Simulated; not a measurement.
A set of 12 reactions (group exchange), with CCSD(T)/CBS values in kJ/mol:

| reaction | ΔE |
| --- | --- |
| `O[SiH](S)CCl` + SiH₄ → `O[SiH]([SiH3])CCl` + H₂S | 75.5 |
| `C[SiH2][SnH2][F]` + `CF` → `FC[SiH2][SnH2][F]` + CH₄ | 20.3 |
| `C[SiH2][SnH2][F]` + CH₄ → `C[SiH2][SnH2][CH3]` + H–F | 76.1 |
| `C[CH](O)[SnH3]` + `OBCF` → `FC[BH][SnH3]` + `CC(O)O` | 140.9 |
| `OBF` + `BCCl` → `BC(Cl)BO` + H–F | 115.3 |
| `B[Si](C)(N)O` + SiH₄ → `C[Si](N)(O)[SiH3]` + BH₃ | -15.6 |
| `CB[BH][InH][NH2]` + `C#CC` → `C#[C][InH][NH2]` + `CBBC` | -35.8 |
| `N[Si@H](F)N[Si@H](N)F` + CH₄ → `N[SiH2]F` + `CN[SiH](N)F` | 171.0 |
| `BB(Cl)OC` + `C=S` → `BC=S` + `COBCl` | -50.7 |
| `[SiH3][SiH]1OC[SiH2]1` + `O=CO[SiH2]F` → `O=C([SiH3])O[SiH2]F` + `C1O[SiH2][SiH2]1` | 15.1 |
| `[F][Ge]([SH])([Cl])[Cl]` + SiH₄ → `[F][Ge]([SiH3])([SH])[Cl]` + HCl | 43.2 |
| `NB(F)[SeH]` + CH₃OH → `OC[SeH]` + `NBF` | 83.7 |

Computed with an electronic-structure code on PBE0-D4/def2-TZVP structures; ΔE is electronic, products minus reactants. CBS: MP2 limit from def2 TZ/QZ plus the TZ coupled-cluster correction, frozen cores. This one scheme is used for every species. Functionals use def2-TZVPP. B3LYP here is the variant with VWN-RPA as its local correlation; programs differ in this. Elements past krypton have def2 core potentials. For Ge, In, Se, Sn outer-core shells are correlated without core-valence functions, which leaves a few kJ/mol of doubt a bond. Scalar relativity is left out up to krypton. Each species was taken in one conformer, which may not be the lowest. Close contacts that the SMILES don't draw, and that count in the energies: S···B 2.17 Å in `BC=S`.

Problem. Give the mean, mean absolute and largest difference (level minus CCSD(T)/CBS, kJ/mol) for: PBE-D4, PBE0-D4, B3LYP-D4, ωB97M-V, B2PLYP, PBE, r2SCAN, PBE0, B3LYP, MP2/def2-TZVPP, HF/def2-QZVPP, MP2/def2-QZVPP, SCS-MP2/def2-QZVPP, CCSD/CBS(def2). (Estimate.)

Solution. Computed: 
| level | mean | mean absolute | largest |
| --- | --- | --- | --- |
| PBE-D4 | -2.0 | 8.8 | 21.6 |
| PBE0-D4 | -0.6 | 5.1 | 13.1 |
| B3LYP-D4 | 2.4 | 4.3 | 16.8 |
| ωB97M-V | 1.0 | 4.0 | 10.0 |
| B2PLYP | 2.2 | 4.7 | 14.6 |
| PBE | -1.9 | 9.6 | 20.2 |
| r2SCAN | 1.8 | 6.0 | 18.3 |
| PBE0 | -0.5 | 6.1 | 11.8 |
| B3LYP | 2.5 | 7.1 | 23.6 |
| MP2/def2-TZVPP | 0.8 | 4.9 | 10.3 |
| HF/def2-QZVPP | 7.8 | 14.5 | 41.7 |
| MP2/def2-QZVPP | 0.9 | 4.6 | 9.4 |
| SCS-MP2/def2-QZVPP | 1.9 | 4.4 | 9.8 |
| CCSD/CBS(def2) | 1.2 | 2.0 | 6.7 |

The largest T1 diagnostic in the set is 0.021, for `BC=S` (customary mark 0.02).

CCSD(T)/CBS is a level of theory with its own doubt, and the functionals carry their triple-zeta basis error, so these figures describe this set and don't rank the functionals.

Wall times of runs on species here (2 to 14 atoms): PBE-D4/def2-TZVPP single point (42 runs), 0.2 to 5 s each on 2 to 4 threads, plus one NVIDIA H100 GPU for 3 of the runs; B3LYP-D4/def2-TZVPP single point (42 runs), 0.25 to 9 s each on 2 to 4 threads, plus one NVIDIA H100 GPU for 3 of the runs; wB97M-V/def2-TZVPP single point (42 runs), 0.55 to 20 s each on 2 to 4 threads, plus one NVIDIA H100 GPU for 3 of the runs; CCSD(T)/def2-QZVPP single point (12 runs), 0.75 s to 3.9 min each on 2 threads; PBE0-D4/def2-TZVP relaxation (42 runs), 0.6 s to 2.7 min each on 2 to 4 threads, plus one NVIDIA H100 GPU for 4 of the runs; PBE0-D4/def2-TZVP vibrational analysis (30 runs), 1.2 s to 3.1 min each on 2 to 4 threads. They ran on various AMD EPYC, Arm Neoverse and Intel Xeon processors (where recorded). Some hosts and some GPUs were shared, so the times are rough. The program was a development build.
